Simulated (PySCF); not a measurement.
Coordinates in bohr (charge 0 multiplicity 1):
```
Md   -1.5777    0.0000   -0.2824
O    -4.9076    0.0000   -1.0290
I     3.8274    0.0000    0.7040
```

Level of theory: B3LYP in PySCF with Md Stuttgart RSC 1997 with ECP60, O def2-SVP, I def2-SVP with ECP28; scalar-relativistic core potentials, no spin–orbit coupling; density-fitted integrals.

This geometry of MdOI is a stationary point at this level.

(1) What is the point group?

(2) Is it a minimum?

(3) Which band is strongest in the infrared?

(4) What are the dipole moment and the gap between the highest occupied and lowest empty levels?

(5) Give the atomic charges and bond orders.

## Answers

(1) Cs.

(2) Yes: all harmonic wavenumbers are real.

(3) 778 cm⁻¹ (a'), 127 km/mol.

(4) 0.81 D and 3.13 eV.

(5) 
| atom | Mulliken | Löwdin | polar tensor | Mayer order to Md1 |
| --- | --- | --- | --- | --- |
| Md1 | 0.90 | 0.33 | 1.50 | – |
| O2 | -0.43 | -0.13 | -0.89 | 2.11 |
| I3 | -0.47 | -0.20 | -0.61 | 0.83 |

Stability towards spin polarisation was not tested. Other isomers or separated fragments may lie lower. With an element this heavy the missing spin–orbit coupling can shift these numbers.

Timing: the PySCF run behind this (3 atoms in its input) took 2 min of wall time on 4 threads (processor not recorded).
